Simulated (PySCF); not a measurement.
**Two-photon absorption: `c1ccc[cH+]cc1`, [C₇H₇]+, charge +1**

Cartesian coordinates in Å; atom numbers follow the order of the lines, from 1:
```xyz
14

C    -1.348    0.875   -0.075
C    -1.524   -0.510   -0.048
C    -0.552   -1.511    0.015
C     0.837   -1.373    0.067
C     1.597   -0.201    0.068
C     1.155    1.123    0.018
C    -0.156    1.602   -0.045
H    -2.265    1.469   -0.125
H    -2.562   -0.858   -0.081
H    -0.928   -2.539    0.025
H     1.406   -2.307    0.112
H     2.682   -0.338    0.114
H     1.939    1.886    0.030
H    -0.262    2.690   -0.075
```

Total charge +1.

Computed, not measured: TDDFT CAM-B3LYP/def2-TZVPD excited states, vertical, gas phase in PySCF. Geometry: PBE0-D3(BJ)/def2-SVP.

Singlets 1 and 2, 4 and 5, 7 and 8 lie within 0.01 eV of each other, so their separate moments and overlaps can depend on how they mix.

Give the one- and two-photon strengths of the lowest singlets.

δ for parallel linear polarisation; σ at the peak of a Lorentzian of half width 0.1 eV, single beam; Ω is circular over linear.
| state | E (eV) | f | photon λ (nm) | δ (au) | σ (GM) | Ω | main |
| --- | --- | --- | --- | --- | --- | --- | --- |
| S1 | 4.92 | 0.000 | 504 | <0.1 | 0.00 | – | HOMO→LUMO+1 0.27, HOMO−1→LUMO 0.27 |
| S2 | 4.92 | 0.000 | 504 | <0.1 | 0.00 | – | HOMO→LUMO 0.27, HOMO−1→LUMO+1 0.27 |
| S3 | 6.21 | 0.000 | 399 | <0.1 | 0.00 | – | HOMO−2→LUMO 0.43, HOMO−3→LUMO+1 0.43 |
| S4 | 6.24 | 0.000 | 398 | <0.1 | 0.00 | – | HOMO−3→LUMO 0.30, HOMO−2→LUMO+1 0.30 |
| S5 | 6.24 | 0.000 | 398 | <0.1 | 0.00 | – | HOMO−3→LUMO+1 0.30, HOMO−2→LUMO 0.30 |
| S6 | 6.26 | 0.006 | 396 | <0.1 | 0.00 | – | HOMO−2→LUMO+1 0.43, HOMO−3→LUMO 0.43 |

Cost: the PySCF run behind this (14 atoms in its input) needed 79 s on one thread of Arm Neoverse V1. The host was shared, so the time is rough.
